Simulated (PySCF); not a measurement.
All of these have the formula C6H10O2. Level of theory: PySCF 2.14.0, density-fitted response routines, TDDFT PBE0/def2-SVPD, vertical, gas phase, core orbitals frozen in the response. Geometries: GFN2-xTB; one conformer of each isolated species. Triplets are in the Tamm–Dancoff approximation.

Problem. Rank by computed S1–T1 gap, lowest first.
A. `O(C)C(=O)C(CC)=C`
B. `CO[C@@H]1CC[C@@H]2O[C@@H]21`
C. `C(=C)OC(=O)CCC`
D. `CCCC(=O)C(C)=O`

Solution. B (0.16 eV), D (0.56 eV), A (1.25 eV), C (1.58 eV).

```
                     SMILES  S1−T1 (eV)  S1 (eV)  T1 (eV)    S1 mainly  T1 mainly  f(S1)
CO[C@@H]1CC[C@@H]2O[C@@H]21        0.16     6.86     6.70    H→L (90%)  H→L (82%)  0.022
             CCCC(=O)C(C)=O        0.56     2.71     2.14    H→L (99%)  H→L (98%)  0.000
             C=C(CC)C(=O)OC        1.25     4.93     3.68  H-1→L (88%)  H→L (92%)  0.001
               C=COC(=O)CCC        1.58     5.80     4.23  H-1→L (88%)  H→L (74%)  0.001
```

H and L stand for HOMO and LUMO. For `C=C(CC)C(=O)OC` and `C=COC(=O)CCC` the leading configurations of S1 and T1 differ. Singlets come from full response and triplets from the Tamm–Dancoff approximation.

Without π bonds the low states may be Rydberg-like; a valence basis with one diffuse set may place them up to an eV too high.

Run times: 4 timed runs behind this (TDDFT PBE0/def2-SVPD; inputs of 18 atoms) took 41 to 87 s of wall time each, on one thread of various Arm Neoverse and Intel Xeon processors. The hosts were shared with other jobs, which can slow a run.
